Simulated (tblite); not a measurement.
H3Cl3GaN, triplet, at the geometry of the source list (GFN-xTB shapes and energies of metal compounds can be far from the true ones) (a higher spin typed on purpose: for a closed-shell molecule this is an excited state); tblite with GFN1-xTB with ALPB(water).

Here is a job for tblite.
```
$ tblite run mol.xyz --method gfn1 --charge 0 --spin 2 --alpb water --json tblite.json --no-restart

# file mol.xyz
8

Ga    -0.05630000     0.79050000     0.85770000
Cl     1.99400000     1.23270000     0.96550000
Cl    -0.88350000    -0.45510000     2.33240000
Cl    -1.31960000     2.16210000    -0.10850000
N      0.05360000    -0.75350000    -0.81750000
H     -0.63240000    -0.54040000    -1.53910000
H     -0.13650000    -1.68460000    -0.45200000
H      0.98070000    -0.75170000    -1.23850000
```

The log (banner, timings and long lists left out):

```
xTB calculator
 | screened Coulomb repulsion
 | Coulomb electrostatics
 |  * isotropic Klopman-Ohno-Mataga-Nishimoto electrostatics
 |  * onsite third-order electrostatics
 | DFT-D3(BJ) dispersion correction
 | Interactions (3)
 | [1] alpb/gbsa reaction field model
 | [2] cds contribution to solvation
 | [3] empirical free energy shift and standard state/solvent correction

halogen bonding energy    0.0000000000000E+00 Eh
repulsion energy          8.1417783789730E-02 Eh
dispersion energy        -3.8329437296120E-03 Eh
interaction energy       -1.7896897711005E-04 Eh
number of electrons       3.2000000000000E+01 e
integral cutoff           4.0000000000000E+01 bohr

------------------------------------------------------------
  cycle        total energy    energy error   density error
------------------------------------------------------------
      1     -18.88578296221  -1.8963189E+01   3.8366609E-01
      2     -18.85936315775   2.6419804E-02   1.9729466E-01
      3     -18.87840142427  -1.9038267E-02   1.8705714E-01
      4     -18.88788938697  -9.4879627E-03   8.6168838E-02
      5     -18.89364817432  -5.7587874E-03   5.9020714E-02
      6     -18.89434085525  -6.9268093E-04   4.8865738E-02
      7     -18.89899659944  -4.6557442E-03   1.2556203E-02
      8     -18.89927025496  -2.7365552E-04   2.5908067E-03
      9     -18.89927925760  -9.0026333E-06   3.1936736E-04
     10     -18.89920658019   7.2677406E-05   5.8120522E-03
     11     -18.89926641609  -5.9835904E-05   2.3990620E-03
     12     -18.89927155847  -5.1423730E-06   1.8756502E-03
     13     -18.89927881458  -7.2561132E-06   4.7340063E-04
     14     -18.89927919609  -3.8151159E-07   2.2840119E-04
     15     -18.89927931170  -1.1560996E-07   9.1342098E-06
------------------------------------------------------------

electronic energy        -1.8976685182784E+01 Eh
total energy             -1.8899279311701E+01 Eh

Post processing:
 | Mayer-Wiberg bond orders

[Info] JSON dump of results written to 'tblite.json'
```
